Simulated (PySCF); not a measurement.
# Po (polonium, neutral) across methods

[Xe] 4f14 5d10 6s1 6p4 6d1, one real determinant (an excited configuration). Computed with PySCF 2.14 in aug-cc-pwCVTZ-DK3 (11s10p8d5f1g, 125 functions), with the spin-free X2C one-electron Hamiltonian (Gaussian nucleus).

| method | E (hartree) | mean ε 6p α (eV) | mean ε 6p β (eV) | mean ε 6d α (eV) | Σ⟨r²⟩ (bohr²) | ⟨S²⟩ |
| --- | --- | --- | --- | --- | --- | --- |
| r2SCAN | -22194.96 | -9.549 | -7.346 | -0.184 | 90.95 | 6.012 |
| LDA | -22181.73 | -9.148 | -7.503 | -0.160 | 90.90 | 6.003 |
| UHF | -22188.63717 | -13.413 | -8.845 | -1.712 | 91.66 | 6.022 |
| PBE | -22195.10 | -9.020 | -7.289 | -0.208 | 91.07 | 6.005 |
| PBE0 | -22194.75 | -10.276 | -7.983 | -0.652 | 90.81 | 6.006 |

⟨L²⟩ = 8.04 against 12 for a pure F term, so this real determinant mixes terms. Spin-orbit coupling is strong in this species (close to jj coupling), so the high-spin LS determinant is a model state, not a physical level. The outer electron is Rydberg-like, and this basis confines it to a smaller radius and binds it less than a complete one would.
